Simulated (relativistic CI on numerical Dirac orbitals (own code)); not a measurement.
# Slater and spin-orbit integrals, Md27+

These numbers are calculated, not measured: Dirac-Coulomb-Breit CI, separate exchange-only KLI orbitals for each configuration, model QED (radiative potential, 1s self-energy scaled to tabulated hydrogen-like ionisation energies), unscaled Slater integrals (own radial code, finite nucleus).

Slater integrals F^k, G^k are unscaled and averaged over j, outside the closed core [Kr] 4d10 4f14; ζ comes from projecting the Hamiltonian with its Breit term on Σ l·s of the shell.

- 5s2.5p6.5d6: F^2(5d,5d) = 160790, F^4(5d,5d) = 111280, ζ(5d) = 62766 cm⁻¹; <r>(5d) = 0.6486, <r^2>(5d) = 0.4728 (bohr units).
- 5s2.5p6.5d5.5f: F^2(5d,5d) = 160850, F^4(5d,5d) = 111310, ζ(5d) = 62976, F^2(5d,5f) = 150820, F^4(5d,5f) = 103110, G^1(5d,5f) = 186820, G^3(5d,5f) = 120040, G^5(5d,5f) = 87803, ζ(5f) = 10198 cm⁻¹; <r>(5d) = 0.6483, <r^2>(5d) = 0.4724, <r>(5f) = 0.7064, <r^2>(5f) = 0.5655 (bohr units).
- 5s2.5p5.5d7: ζ(5p) = 628650, F^2(5d,5d) = 160880, F^4(5d,5d) = 111330, F^2(5p,5d) = 166250, G^1(5p,5d) = 205340, G^3(5p,5d) = 131310, ζ(5d) = 63035 cm⁻¹; <r>(5p) = 0.5899, <r^2>(5p) = 0.39, <r>(5d) = 0.6482, <r^2>(5d) = 0.4722 (bohr units).

(1) Give the Racah parameters of the d shell in 5s2.5p6.5d6.

Averages of the first 10 configurations, taken without configuration mixing, which lowers the lowest level and can move excited configurations by several eV; other configurations of the list can lie among them:

```csv
Configuration,Parity,States,Average energy above the lowest level (eV)
5s2.5p6.5d6,even,210,34.5
5s2.5p6.5d5.5f,odd,3528,204.6
5s2.5p5.5d7,odd,720,221.5
5s2.5p4.5d8,even,675,410.9
5s2.5p6.5d5.6s,even,504,213.2
5s2.5p6.5d5.5g,even,4536,360.3
5s.5p6.5d7,even,240,390.4
5s2.5p6.5d5.6p,odd,1512,282.7
5s2.5p6.5d4.5f.6s,odd,5880,384.7
5s2.5p6.5d4.6s2,even,210,395.8
```

## Answers

(1) B = F²/49 − 5F⁴/441 = 2020 cm⁻¹ and C = 35F⁴/441 = 8831 cm⁻¹.

Cost: the run behind this needed 2.8 s of wall time on one thread (processor not recorded).
